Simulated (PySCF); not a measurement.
Md⁸³⁺: ionisation energy

Md⁸³⁺ [Ar] → Md⁸⁴⁺ [Ne] 3s2 3p5 [3p1/2^2 3p3/2^3, M_J = 3/2], as a difference of total energies. All numbers are calculated (PySCF 2.14, the two-component X2C-1e Hamiltonian, in an uncontracted even-tempered set (17 s from 36 bohr⁻², ratio 2.4; 15 p from 46 bohr⁻², ratio 2.4; 4 d from 160 bohr⁻², ratio 2.6; 4 f from 240 bohr⁻², ratio 2.6)). Correlated levels: 1s2 frozen; the 50 highest virtual spinors dropped. "Screened" scales the spin-orbit matrix elements by Boettger's factors to mimic the two-electron term; Breit and QED terms are absent.

```
                    method  ionisation energy (eV)
           GHF (spin-free)                 12569.0
          GMP2 (spin-free)                 12570.3
 GHF (screened spin-orbit)                 12144.8
GMP2 (screened spin-orbit)                 12146.1
```

Breit and QED terms and the two-electron picture change are absent.

The spin-free rows lack the spin-orbit shift.

For comparison: 12130 ± 190 eV (theoretical estimate listed by NIST; NIST Atomic Spectra Database, ionization energies).
